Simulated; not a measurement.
Ge3+, configuration [Ar] 3d10 4s1.

Method: non-relativistic Kohn-Sham, PBE, spin-polarised, spherical densities, point nucleus; open shells are filled with parallel spins first; computed with a radial shooting solver on a logarithmic mesh with Libxc functionals.

Energy parts (hartree):
total: -2074.54562
kinetic: 2073.26500
electron-nucleus: -4928.68974
Hartree: 858.69735
exchange-correlation: -77.81823

Orbitals (lengths in bohr, moments of r in powers of bohr; r(max) is where P^2 peaks; r(90%) holds 90 % of the orbital's charge):
| orbital | occ. | eigenvalue (hartree) | <r^4> | r(90%) | r(max) |
|---|---|---|---|---|---|
| 1s up | 1 | -398.2718 | 0.00002393 | 0.0852 | 0.03158 |
| 1s down | 1 | -398.2689 | 0.00002393 | 0.0852 | 0.03158 |
| 2s up | 1 | -50.37993 | 0.005007 | 0.330 | 0.1795 |
| 2s down | 1 | -50.37873 | 0.005007 | 0.330 | 0.1795 |
| 2p up | 3 | -44.98996 | 0.003532 | 0.302 | 0.1427 |
| 2p down | 3 | -44.98842 | 0.003532 | 0.302 | 0.1427 |
| 3s up | 1 | -7.23193 | 0.3485 | 0.949 | 0.5516 |
| 3s down | 1 | -7.22732 | 0.3465 | 0.948 | 0.5516 |
| 3p up | 3 | -5.44664 | 0.4319 | 1.00 | 0.5471 |
| 3p down | 3 | -5.44105 | 0.4277 | 0.999 | 0.5471 |
| 3d up | 5 | -2.34655 | 1.034 | 1.22 | 0.5026 |
| 3d down | 5 | -2.33649 | 0.9893 | 1.21 | 0.5021 |
| 4s up | 1 | -1.48942 | 23.75 | 2.74 | 1.647 |
| 4s down | 0 | -1.43094 | 23.32 | 2.72 | 1.642 |

The highest occupied level is 4s up at -40.529 eV. The electron density at the nucleus is 2.249e+04 e/bohr^3. The spin density at the nucleus is 16.56 e/bohr^3 (1s 0.10, 2s 0.06, 3s -0.13, 4s 16.52), a Fermi contact field of 868 T. The density falls to 0.001 e/bohr^3 at r = 3.06 bohr. Virial ratio -V/T = 2.00062. Spin moment in Bohr magnetons: 1. Summed over all electrons, <r^2> = 14.84 bohr^2, which gives a Langevin (diamagnetic) susceptibility term of -11.8 x 10^-6 cm^3/mol.

Timing: the calculation behind this took 0.26 s of wall time on one thread (processor not recorded).
